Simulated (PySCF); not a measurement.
FH4InO, neutral, multiplicity 1. Atoms are numbered in the order given.

```xyz
7

In     0.3104    -0.3812    -0.0462
H      0.4984    -1.2302     1.4324
H      1.1475    -0.1747    -1.5368
F     -1.6603     0.1202    -0.3154
O     -0.1280     1.8597     0.6120
H     -1.0338     1.5683     0.3141
H      0.1425     2.5557    -0.0043
```

The structure is a stationary point at B3LYP-D3(BJ)/def2-SVP. The def2 effective core potentials stand for the cores of In; spin–orbit coupling is left out.

The numbers are results of ωB97X/def2-TZVPD (PySCF), not measurements.

| Item | Value |
|---|---|
| total energy | -367.72152 hartree |
| highest occupied level | -10.91 eV |
| lowest empty level | 0.73 eV |
| orbital gap | 11.64 eV |
| dipole moment | 2.65 D |
| quadrupole, principal values (traceless, Buckingham form, about the centre of nuclear charge) | -6.85, -4.42, 11.27 D·Å |
| mean static polarisability | 46.4 bohr³ (6.88 Å³) |
| polarisability, principal values | 41.4, 47.5, 50.4 bohr³ |
